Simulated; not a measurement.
Input (wB97M-V/def2-TZVPD):

Input:
```yaml
crystal:
  periodic: [false, false, false]
  atoms:
    - {symbol: B, position_ang: [-0.69550610, 0.84456933, -0.96910073]}
    - {symbol: H, position_ang: [-1.34476674, 0.15754573, -1.73723420]}
    - {symbol: O, position_ang: [-0.52308448, 2.08483335, -0.86299569]}
    - {symbol: Se, position_ang: [0.23658860, -0.62929762, 0.36130393]}
    - {symbol: H, position_ang: [0.96296081, 0.33705993, 1.20236960]}
basis:
  gaussian:
    orbitals: def2-TZVPD
hamiltonian:
  xc: {name: wB97M-V}
total_charge: -1
output: {forces: true}
```

End of the output:

```
mean field evaluation 1: about -68103.2359 eV, gradient 2.8e1 eV
mean field evaluation 2: about -68102.3174 eV, gradient 4.0e1 eV
mean field evaluation 4: about -68104.8924 eV, gradient 1.4e0 eV
mean field evaluation 8: about -68104.9005 eV, gradient 2.9e-2 eV
mean field evaluation 16: about -68105.0709 eV, gradient 5.3e-5 eV
mean field -68105.07089661 eV, -2502.8151921754 hartree, gradient 5.3e-5 eV, S^2 0.000000; 0 other end points of the search recorded, 0 dependent functions left out
the calculation of the forces begins
reference -68105.07096312 eV, -2502.8151946195 hartree; 25, 25 occupied and 127, 127 virtual orbitals, 888 factors
Total energy: -68105.07096312 eV, -2502.8151946195 hartree
Atom 0 at    -0.695506     0.844569    -0.969101 Å, force     0.010491    -0.092683     0.022016 eV/Å
Atom 1 at    -1.344767     0.157546    -1.737234 Å, force     0.010609     0.006139     0.013022 eV/Å
Atom 2 at    -0.523084     2.084833    -0.862996 Å, force     0.031198    -0.036584     0.043350 eV/Å
Atom 3 at     0.236589    -0.629298     0.361304 Å, force     0.024684     0.220012     0.011261 eV/Å
Atom 4 at     0.962961     0.337060     1.202370 Å, force    -0.076982    -0.096885    -0.089649 eV/Å
Dipole moment:     0.226826    -0.731332     0.358240 e Å
```

It need not be the lowest isomer of its formula. Whether it binds its extra electron was not tested at this geometry.
